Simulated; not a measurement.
Results of a calculation; reference values are marked as such.
U, 92 electrons, occupied as [Rn] 5f3 6d1 7s2 (the NIST ground configuration). Level of theory: Dirac Kohn-Sham, BLYP, spin-unpolarised, spherical densities, point nucleus; open shells are shared between the two j in proportion to 2j + 1 (a radial shooting solver on a logarithmic mesh with Libxc functionals).

Normalised radial functions P(r) = r R(r) (large component), r in bohr:

r	6p1/2	5f7/2	6d5/2
0.0007524	0.0084	0.0000	0.0000
0.001036	0.0111	0.0000	0.0000
0.001427	0.0149	0.0000	0.0000
0.001965	0.0202	0.0000	0.0000
0.002706	0.0278	0.0000	0.0001
0.003727	0.0386	0.0000	0.0001
0.005132	0.0538	0.0000	0.0004
0.007124	0.0754	0.0000	0.0009
0.009811	0.1028	0.0001	0.0021
0.01351	0.1346	0.0003	0.0048
0.01861	0.1633	0.0009	0.0105
0.02562	0.1725	0.0028	0.0217
0.03529	0.1367	0.0082	0.0415
0.0486	0.0333	0.0222	0.0709
0.06692	-0.1220	0.0548	0.1026
0.09216	-0.2355	0.1208	0.1136
0.1269	-0.1619	0.2289	0.0691
0.1748	0.1214	0.3548	-0.0409
0.2407	0.3354	0.4156	-0.1484
0.3315	0.1235	0.2968	-0.1273
0.4565	-0.3606	-0.0420	0.0568
0.6286	-0.4489	-0.4808	0.2379
0.8657	0.1304	-0.7944	0.1926
1.202	0.7948	-0.8425	-0.1017
1.655	0.8905	-0.6775	-0.4188
2.279	0.5431	-0.4416	-0.5735
3.139	0.1963	-0.2426	-0.5394
4.322	0.0401	-0.1142	-0.3956
5.952	0.0040	-0.0447	-0.2282
8.197	0.0002	-0.0135	-0.0985
11.29	0.0000	-0.0029	-0.0296

6p1/2: eigenvalue -29.698 eV, 4 radial nodes at r = 0.0523, 0.155, 0.360, 0.819 bohr, <r> = 1.65 bohr, 90 % of the charge inside 2.38 bohr. 5f7/2: eigenvalue -2.635 eV, 1 radial node at r = 0.442 bohr, <r> = 1.54 bohr, 90 % of the charge inside 2.55 bohr. 6d5/2: eigenvalue -1.986 eV, 3 radial nodes at r = 0.157, 0.420, 1.09 bohr, <r> = 3.41 bohr, 90 % of the charge inside 5.46 bohr.

Cost: the calculation behind this needed 0.23 s on one thread of Arm Neoverse V2. The host was shared, so the time is rough.
